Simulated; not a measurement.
Gas-phase electronic energies from the program, PBE0-D4/def2-TZVP geometries. CBS: MP2 limit from def2 TZ/QZ plus the TZ coupled-cluster correction, frozen cores. One conformer a species, not always the lowest.

`CC#CCCCC` + `OB(O)S` → `CCSB(O)O` + `CC#CCC`  (substitution at a C–C bond)

| species | CCSD(T)/CBS(def2) energy (Eh) |
| --- | --- |
| `CC#CCCCC` | -273.54695 |
| `OB(O)S` | -574.86140 |
| `CCSB(O)O` | -653.38346 |
| `CC#CCC` | -195.02434 |

Question: Work out ΔE.

Answer: ΔE = (-653.38346) + (-195.02434) − (-273.54695) − (-574.86140) = 0.00055 Eh = +1.4 kJ/mol.

Largest T1 diagnostic among the species: 0.012.

Wall-clock times of runs on species here: PBE0-D4/def2-TZVP vibrational analysis (2 runs), 88 s to 2.7 min each. They ran on 2 to 4 threads of Intel Xeon Platinum 8488C (where recorded). Some shared hosts; development build.
